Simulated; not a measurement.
C₂H₆FNSi₂. Charge 0, multiplicity 1. The bonds changed during the relaxation, so this is another structure than the one it started from.

```csv
atom,x (Å),y (Å),z (Å)
C1,1.5505,-1.0480,0.1255
Si2,-0.0974,-0.6695,0.9075
C3,-1.0547,0.4203,-0.2754
N4,-1.5637,1.5848,-0.1453
Si5,-1.7518,1.0872,-1.9745
F6,-0.3466,1.7195,-2.5384
H7,2.1383,-1.7071,0.7680
H8,2.1197,-0.1310,-0.0402
H9,1.4088,-1.5396,-0.8389
H10,0.0569,0.0152,2.2246
H11,-1.5377,2.1602,0.6963
H12,-0.9223,-1.8921,1.0907
```

(1) List the harmonic frequencies (cm⁻¹, unscaled) at PBE0-D4/def2-TZVP. (Best estimate.)

(2) Is this a minimum?

(3) Give the ideal-gas thermochemistry at 298.15 K and 1 bar (rigid rotor, harmonic oscillator; point group C1, symmetry number 1).

Results:

(1) The program gave: 46, 65, 127, 171, 197, 268, 357, 408, 501, 514, 642, 686, 734, 777, 824, 843, 881, 895, 943, 1193, 1279, 1446, 1449, 1647, 2188, 2227, 3058, 3146, 3149, 3432.

(2) Yes, all 30 modes are real.

(3) Zero-point energy 203.9 kJ/mol; H(298) − E = 229.2 kJ/mol; entropy 387.3 J/(mol·K), of which translation 168.5, rotation 118.8, vibration 100.0; G(298) − E = 113.7 kJ/mol. Modes under 100 cm⁻¹ are hindered rotations or soft bends, so the harmonic entropy is rough.

Wall times of runs on this molecule (12 atoms): PBE0-D4/def2-TZVP relaxation, 49 s; PBE0-D4/def2-TZVP vibrational analysis, 4 min. They ran on 4 threads of Arm Neoverse V2. The hosts were shared, and the program was a development build.
